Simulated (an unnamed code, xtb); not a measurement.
One start relaxed at several levels (xtb for GFN2-xTB, else the unnamed code in def2-TZVP; correlated levels with the program's default frozen cores; the unnamed code runs restricted): GeH2Cl2, start shape: square pyramidal with the centre at the apex.

```xyz
5

Ge     0.0637     0.5119     0.3687
H     -0.1966     1.0808    -0.9493
H     -1.3824     0.3359     0.2899
Cl    -0.1139    -1.5118     1.0563
Cl     1.6294    -0.4167    -0.7654
```
Charge 0, spin multiplicity 1.

MP2 started from a stationary point reached with B3LYP (VWN5)/def2-TZVP. The start has about Cs symmetry, which a relaxation tends to keep; saddle points are then followed down their imaginary modes, and whether a run stops on one can hang on numerical noise. Bonds are judged by distance (1.2 times the sum of covalent radii, 1.32 for bridging hydrogen, 1.5 where pieces are held stiffly; atoms across a flat four-ring of two O, N, S or halogen bridges, and doubly bridged s-block atoms, are not joined).

```
level                first stationary point  lowering from it (kcal/mol)          final structure  point group  Cl–Ge bonds (Å)  Ge–H bonds (Å)  lowest mode (cm⁻¹)  rough cost (core-s, shared machine)
------------  -----------------------------  ---------------------------  -----------------------  -----------  ---------------  --------------  ------------------  -----------------------------------
GFN2-xTB      first-order saddle, 619i cm⁻¹                         43.8  same bonds, tetrahedral          C2v            2.097           1.513                 137                                    -
PBE           first-order saddle, 766i cm⁻¹                         57.8  same bonds, tetrahedral          C2v            2.161           1.541                 141                                  100
B3LYP (VWN5)  first-order saddle, 802i cm⁻¹                         61.6  same bonds, tetrahedral          C2v            2.161           1.530                 145                                  200
MP2           first-order saddle, 867i cm⁻¹                         67.5  same bonds, tetrahedral          C2v                ?               ?                   ?       300 (from a pre-relaxed start)
```

**Question.** Estimate the withheld MP2 entries.

**Answer.** 
- MP2, Cl–Ge bonds (Å): 2.135
- MP2, Ge–H bonds (Å): 1.519
- MP2, lowest mode (cm⁻¹): 154
